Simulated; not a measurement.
The numbers below are computed, except where a source is named.
Es II, 98 electrons, occupied as [Rn] 5f11 7s1.

Level of theory: Dirac Kohn-Sham, PBE, spin-unpolarised, spherical densities, point nucleus; open shells are shared between the two j in proportion to 2j + 1 (a radial shooting solver on a logarithmic mesh with Libxc functionals).

Energy parts (Ry):
total: -68013.6129
kinetic: 87538.4379
electron-nucleus: -179492.4127
Hartree: 25041.3301
exchange-correlation: -1100.9682

Orbitals (lengths in bohr, moments of r in powers of bohr):
orbital     occ.  eigenvalue (Ry)   <1/r>      <r>      <r^2>  small-component weight
1s1/2          2        -10214.74   142.0  0.01216  0.0002104                1.52e-01
2s1/2          2        -1963.108   36.48  0.05020   0.003063                3.64e-02
2p1/2          2        -1896.162   36.29  0.04023   0.002076                3.65e-02
2p3/2          4        -1487.676   24.82  0.05148   0.003234                2.98e-02
3s1/2          2        -507.0978   13.12   0.1313    0.01990                1.26e-02
3p1/2          2        -476.8888   12.99   0.1228    0.01775                1.26e-02
3p3/2          4        -380.9452   9.940   0.1430    0.02380                1.06e-02
3d3/2          4        -334.9904   9.844   0.1227    0.01768                1.05e-02
3d5/2          6        -316.4494   9.283   0.1285    0.01926                1.00e-02
4s1/2          2        -134.8297   5.621   0.2835    0.09092                4.71e-03
4p1/2          2        -120.9723   5.498   0.2808    0.08994                4.60e-03
4p3/2          4        -95.04670   4.455   0.3193     0.1158                3.84e-03
4d3/2          4        -73.59729   4.282   0.3133     0.1130                3.63e-03
4d5/2          6        -68.97809   4.084   0.3243     0.1209                3.45e-03
4f5/2          6        -40.71623   3.843   0.3076     0.1101                3.11e-03
4f7/2          8        -39.44165   3.769   0.3129     0.1137                3.04e-03
5s1/2          2        -31.16580   2.543   0.5780     0.3737                1.62e-03
5p1/2          2        -25.51047   2.426   0.5964     0.3997                1.52e-03
5p3/2          4        -18.86238   2.028   0.6775     0.5155                1.23e-03
5d3/2          4        -10.69518   1.808   0.7428     0.6269                1.01e-03
5d5/2          6         -9.71158   1.729   0.7708     0.6750                9.52e-04
6s1/2          2         -4.74576   1.054    1.279      1.830                3.89e-04
6p1/2          2         -3.08496  0.9303    1.430      2.306                3.08e-04
6p3/2          4         -2.07242  0.7535    1.712      3.315                2.12e-04
5f5/2    4.71429         -0.88918   1.192    1.134      1.602                4.90e-04
5f7/2    6.28571         -0.75800   1.151    1.181      1.758                4.61e-04
7s1/2          1         -0.69640  0.3538    3.538      14.08                4.64e-05

The highest occupied level is 7s1/2 at -9.475 eV. The density falls to 0.001 e/bohr^3 at r = 4.39 bohr.

Timing: the run behind this took 0.22 s of wall time on one thread (processor not recorded).
